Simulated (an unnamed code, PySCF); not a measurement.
This unnamed-code input computes a PBE/def2-TZVPD energy for linear BaF₂ as a triplet, an excited state (the ground state is a closed-shell singlet):

Unnamed-code input:
```yaml
crystal:
  periodic: [false, false, false]
  atoms:
    - {symbol: Ba, position_ang: [0.00000000, 0.00000000, 0.00000000]}
    - {symbol: F, position_ang: [0.00000000, 0.00000000, 2.29218159]}
    - {symbol: F, position_ang: [-0.00000000, -0.00000000, -2.29218159]}
basis:
  gaussian:
    orbitals: def2-TZVPD
hamiltonian:
  xc: {name: PBE}
magnetization: {spin_polarized: true, initial_magnetization: 2}
output: {forces: true}
```

### Question
Write the same calculation for PySCF and say what it gives.

### Answer

```python
from pyscf import gto, scf, dft

mol = gto.M(
    atom='''
    Ba    0.00000000    0.00000000    0.00000000
    F     0.00000000    0.00000000    2.29218159
    F    -0.00000000   -0.00000000   -2.29218159
    ''',
    basis='def2-tzvpd',
    ecp='def2-tzvp',
    charge=0,
    spin=2,
    symmetry='D2h',
    verbose=4,
)

mf = dft.UKS(mol, xc='pbe').density_fit(auxbasis='def2-universal-jkfit')
mf.grids.level = 3
mf.conv_tol = 1e-9
mf.max_cycle = 100
mf.max_memory = 1500
mf.kernel()
if not mf.converged:
    mf = mf.newton()
    mf.kernel(mf.make_rdm1())
mf.analyze()
```
It gives -225.07694 Eh, and the unnamed code -225.08027 Eh, a difference of 3.33 mEh. Both runs give ⟨S²⟩ = 2.0025 and similar Mulliken charges on Ba (0.90 in PySCF, 0.87 in the unnamed code). The codes use different fitting functions and grids, and these two runs alone do not show where the difference comes from.
